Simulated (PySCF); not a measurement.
C₂H₃ClFGa. Atoms are numbered in the order given.

```xyz
8

Ga    -0.1395    -0.2804     0.2405
F     -0.6275    -1.0991     1.7062
Cl     0.5731     1.7086     0.5511
C     -0.2092    -1.0566    -1.5167
C      0.2129    -0.3340    -2.5628
H     -0.5836    -2.0744    -1.6736
H      0.1974    -0.7294    -3.5862
H      0.5940     0.6874    -2.4422
```

Geometry optimised at ωB97X-D3(BJ)/def2-SVP. The structure was generated by enumeration; whether it is a known compound was not checked. One conformer was computed; it need not be the lowest.

Computed with PySCF with CAM-B3LYP/def2-TZVP.

ESP charges are fitted to the potential on shells at 1.4 to 2.0 van der Waals radii. Atomic charges (e):

```json
[
 {"atom": "Ga1", "meta-Löwdin": "0.90", "ESP fit": "0.85", "Mulliken": "0.66", "IAO": "1.05"},
 {"atom": "F2", "meta-Löwdin": "-0.50", "ESP fit": "-0.42", "Mulliken": "-0.37", "IAO": "-0.53"},
 {"atom": "Cl3", "meta-Löwdin": "-0.29", "ESP fit": "-0.28", "Mulliken": "-0.25", "IAO": "-0.32"},
 {"atom": "C4", "meta-Löwdin": "-0.33", "ESP fit": "-0.33", "Mulliken": "-0.24", "IAO": "-0.45"},
 {"atom": "C5", "meta-Löwdin": "-0.17", "ESP fit": "-0.32", "Mulliken": "-0.23", "IAO": "-0.23"},
 {"atom": "H6", "meta-Löwdin": "0.14", "ESP fit": "0.17", "Mulliken": "0.15", "IAO": "0.17"},
 {"atom": "H7", "meta-Löwdin": "0.13", "ESP fit": "0.20", "Mulliken": "0.14", "IAO": "0.16"},
 {"atom": "H8", "meta-Löwdin": "0.13", "ESP fit": "0.15", "Mulliken": "0.15", "IAO": "0.16"}
]
```
